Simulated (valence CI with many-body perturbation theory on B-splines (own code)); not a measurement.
## E1 transitions of Fl CVIII

Method: relativistic CI+MBPT: five valence electrons over a frozen Dirac-Fock core [He], a basis of 9 s, 9 p, 8 d, 6 f, 3 g, 1 h functions for each j, with the one-electron correlation potential Σ1 (screened to all orders), the two-electron term Σ2, the three-electron term Σ3, Breit, model QED; selected single and double excitations, second order for the rest (own B-spline code, finite nucleus).

The last digits are not significant, and no measured levels were compared; by estimate large intervals hold to a few tenths of a per cent, small ones and those within an open d or f shell to about a per cent. Among the levels kept, up to 1800 cm⁻¹ of a level comes from second order outside the variational space, and about a tenth of that is noise between levels of different J, which matters for small intervals. The start configuration was taken from a lighter ion of the sequence.

Lines 101 to 150 of 234 in falling wavelength, among levels below 2608.1 Ry, chosen from the strongest by gf and those to the six lowest levels. Wavelengths and rates use the calculated energies. Electric multipoles are in the length gauge, E1 and E2 with the static RPA response of the core. Weak lines are less certain than strong ones. Lines between different terms over intervals too small for the method are left out, as are lines whose strength nearly cancels. The highest levels of a list are the least certain.

Levels are named by their leading jj configuration (3d3/2^4 stands for four electrons in 3d with j = 3/2), which in mixed levels can hold well under half, so a name can repeat and another be missing. Letters in brackets count levels of one name in rising energy.

| λ vac (Å) | Upper | Lower | A (s⁻¹) | log gf | Branch % |
| --- | --- | --- | --- | --- | --- |
| 2.720 | (2s^2 2p1/2^2 5s) J=1/2 | (2s^2 2p1/2^2 4p1/2) J=1/2 | 4.74e+13 | -0.98 | 5.1 |
| 2.661 | (2s^2 2p1/2^2 5p1/2) J=1/2 | (2s^2 2p1/2^2 4s) J=1/2 | 1.56e+14 | -0.48 | 21.5 |
| 1.891 | (2s^2 2p1/2^2 3p1/2) J=1/2 | (2s 2p1/2^2 2p3/2^2) J=1/2 | 1.14e+10 | -4.91 | 0.0 |
| 1.858 | (2s^2 2p1/2^2 4p1/2) J=1/2 | (2s^2 2p1/2^2 3d3/2) J=3/2 | 2.44e+14 | -0.60 | 24.7 |
| 1.837 | (2s^2 2p1/2^2 4s) J=1/2 | (2s^2 2p1/2^2 3p3/2) J=3/2 | 6.26e+14 | -0.20 | 39.5 |
| 1.758 | (2s^2 2p1/2^2 3s) J=1/2 | (2s^2 2p1/2 2p3/2^2) J=1/2 | 1.78e+09 | -5.78 | 0.0 |
| 1.726 | (2s^2 2p1/2^2 3s) J=1/2 | (2s^2 2p1/2 2p3/2^2) J=3/2 | 2.07e+09 | -5.73 | 0.0 |
| 1.663 | (2s^2 2p1/2^2 4p3/2) J=3/2 | (2s^2 2p1/2^2 3d5/2) J=5/2 | 8.47e+13 | -0.85 | 35.7 |
| 1.581 | (2s^2 2p1/2^2 4f5/2) J=5/2 | (2s^2 2p1/2^2 3d5/2) J=5/2 | 1.19e+14 | -0.57 | 5.9 |
| 1.573 | (2s^2 2p1/2 2p3/2 3p1/2) J=5/2 | (2s^2 2p1/2^2 3d5/2) J=5/2 | 1.71e+12 | -2.42 | 2.7 |
| 1.554 | (2s^2 2p1/2^2 4f7/2) J=7/2 | (2s^2 2p1/2^2 3d5/2) J=5/2 | 1.86e+15 | 0.73 | 94.9 |
| 1.518 | (2s^2 2p1/2^2 4p3/2) J=3/2 | (2s^2 2p1/2^2 3d3/2) J=3/2 | 6.26e+12 | -2.06 | 2.6 |
| 1.481 | (2s^2 2p1/2^2 4d3/2) J=3/2 | (2s^2 2p1/2^2 3p3/2) J=3/2 | 1.76e+14 | -0.64 | 14.6 |
| 1.450 | (2s^2 2p1/2^2 4f5/2) J=5/2 | (2s^2 2p1/2^2 3d3/2) J=3/2 | 1.86e+15 | 0.55 | 91.7 |
| 1.447 | (2s^2 2p1/2 2p3/2 3s) J=5/2 | (2s^2 2p1/2^2 3p3/2) J=3/2 | 2.55e+12 | -2.32 | 0.2 |
| 1.443 | (2s^2 2p1/2 2p3/2 3p1/2) J=5/2 | (2s^2 2p1/2^2 3d3/2) J=3/2 | 3.00e+13 | -1.25 | 46.7 |
| 1.429 | (2s^2 2p1/2^2 4d5/2) J=5/2 | (2s^2 2p1/2^2 3p3/2) J=3/2 | 9.21e+14 | 0.23 | 24.6 |
| 1.216 | (2s^2 2p1/2^2 3p3/2) J=3/2 | (2s 2p1/2^2 2p3/2^2) J=1/2 | 2.69e+10 | -4.62 | 0.0 |
| 1.193 | (2s^2 2p1/2^2 4s) J=1/2 | (2s^2 2p1/2^2 3p1/2) J=1/2 | 1.49e+14 | -1.20 | 9.4 |
| 1.191 | (2s^2 2p1/2^2 3p3/2) J=3/2 | (2s 2p1/2^2 2p3/2^2) J=5/2 | 7.09e+10 | -4.22 | 0.0 |
| 1.165 | (2s^2 2p1/2^2 4p1/2) J=1/2 | (2s^2 2p1/2^2 3s) J=1/2 | 7.31e+14 | -0.53 | 74.2 |
| 1.124 | (2s^2 2p1/2^2 3d3/2) J=3/2 | (2s^2 2p1/2 2p3/2^2) J=1/2 | 1.53e+09 | -5.93 | 0.0 |
| 1.112 | (2s^2 2p1/2^2 3d3/2) J=3/2 | (2s^2 2p1/2 2p3/2^2) J=5/2 | 2.30e+09 | -5.77 | 0.0 |
| 1.111 | (2s^2 2p1/2^2 3d3/2) J=3/2 | (2s^2 2p1/2 2p3/2^2) J=3/2 | 9.84e+09 | -5.14 | 0.0 |
| 1.101 | (2s^2 2p1/2^2 5p1/2) J=1/2 | (2s^2 2p1/2^2 3d3/2) J=3/2 | 9.29e+13 | -1.47 | 12.8 |
| 1.090 | (2s^2 2p1/2^2 5s) J=1/2 | (2s^2 2p1/2^2 3p3/2) J=3/2 | 2.59e+14 | -1.04 | 27.6 |
| 1.056 | (2s^2 2p3/2^3) J=3/2 | (2s 2p1/2^2 2p3/2^2) J=3/2 | 1.40e+13 | -2.03 | 31.8 |
| 1.056 | (2s^2 2p3/2^3) J=3/2 | (2s 2p1/2^2 2p3/2^2) J=1/2 | 3.44e+12 | -2.64 | 7.8 |
| 1.046 | (2s^2 2p1/2^2 3d5/2) J=5/2 | (2s^2 2p1/2 2p3/2^2) J=5/2 | 1.49e+09 | -5.84 | 0.0 |
| 1.045 | (2s^2 2p1/2^2 3d5/2) J=5/2 | (2s^2 2p1/2 2p3/2^2) J=3/2 | 9.48e+08 | -6.03 | 0.0 |
| 1.037 | (2s^2 2p3/2^3) J=3/2 | (2s 2p1/2^2 2p3/2^2) J=5/2 | 3.71e+12 | -2.62 | 8.4 |
| 1.032 | (2s^2 2p1/2^2 4d3/2) J=3/2 | (2s^2 2p1/2^2 3p1/2) J=1/2 | 4.97e+14 | -0.50 | 41.2 |
| 1.021 | (2s^2 2p1/2^2 4p3/2) J=3/2 | (2s^2 2p1/2^2 3s) J=1/2 | 8.60e+13 | -1.27 | 36.3 |
| 1.014 | (2s^2 2p1/2 2p3/2 3s) J=1/2 | (2s^2 2p1/2^2 3p1/2) J=1/2 | 5.18e+11 | -3.80 | 0.0 |
| 1.014 | (2s^2 2p1/2 2p3/2 3s) J=3/2 [b] | (2s^2 2p1/2^2 3p1/2) J=1/2 | 1.95e+12 | -2.92 | 0.1 |
| 0.9871 | (2s^2 2p1/2 2p3/2 3p1/2) J=1/2 | (2s^2 2p1/2^2 3s) J=1/2 | 5.12e+11 | -3.83 | 1.5 |
| 0.9870 | (2s^2 2p1/2 2p3/2 3p1/2) J=3/2 [a] | (2s^2 2p1/2^2 3s) J=1/2 | 3.15e+11 | -3.74 | 1.0 |
| 0.9767 | (2s^2 2p1/2 2p3/2 3p1/2) J=3/2 [b] | (2s^2 2p1/2^2 3s) J=1/2 | 4.75e+12 | -2.57 | 5.6 |
| 0.9614 | (2s 2p1/2 2p3/2^3) J=3/2 [a] | (2s^2 2p1/2 2p3/2^2) J=1/2 | 5.94e+12 | -2.48 | 0.5 |
| 0.9590 | (2s 2p1/2^2 2p3/2^2) J=5/2 | (2s^2 2p1/2^2 2p3/2) J=3/2 | 3.74e+14 | -0.51 | 99.9 |
| 0.9582 | (2s 2p1/2^2 2p3/2 3p1/2) J=3/2 [a] | (2s^2 2p1/2^2 3p1/2) J=1/2 | 9.77e+11 | -3.27 | 0.1 |
| 0.9546 | (2s 2p1/2^2 2p3/2 3s) J=3/2 [a] | (2s^2 2p1/2^2 3s) J=1/2 | 1.23e+14 | -1.17 | 4.2 |
| 0.9525 | (2s 2p1/2 2p3/2^3) J=3/2 [a] | (2s^2 2p1/2 2p3/2^2) J=5/2 | 5.03e+13 | -1.56 | 4.2 |
| 0.9518 | (2s 2p1/2 2p3/2^3) J=3/2 [a] | (2s^2 2p1/2 2p3/2^2) J=3/2 | 1.11e+15 | -0.22 | 93.9 |
| 0.9502 | (2s 2p1/2 2p3/2^3) J=5/2 | (2s^2 2p1/2 2p3/2^2) J=5/2 | 1.09e+15 | -0.05 | 92.9 |
| 0.9495 | (2s 2p1/2 2p3/2^3) J=5/2 | (2s^2 2p1/2 2p3/2^2) J=3/2 | 7.54e+13 | -1.21 | 6.4 |
| 0.9480 | (2p1/2^2 2p3/2^3) J=3/2 | (2s 2p1/2^2 2p3/2^2) J=3/2 | 2.31e+15 | 0.10 | 66.3 |
| 0.9477 | (2p1/2^2 2p3/2^3) J=3/2 | (2s 2p1/2^2 2p3/2^2) J=1/2 | 5.65e+14 | -0.52 | 16.2 |
| 0.9474 | (2s 2p1/2 2p3/2^3) J=3/2 [b] | (2s^2 2p1/2 2p3/2^2) J=1/2 | 7.55e+14 | -0.39 | 27.1 |
| 0.9470 | (2s 2p1/2 2p3/2^3) J=1/2 | (2s^2 2p1/2 2p3/2^2) J=1/2 | 7.76e+14 | -0.68 | 27.6 |

**Question.** How does gf follow from A for the line at 1.837 Å?

**Answer.** gf = 1.4992 × (2J+1)_upper × A / σ², with σ = 54448154 cm⁻¹ and 2J+1 = 2: gf = 0.633.

Time and hardware: the calculation behind this needed 5.1 min on one thread of Arm Neoverse N1. The host was shared with other jobs, which can slow a run.
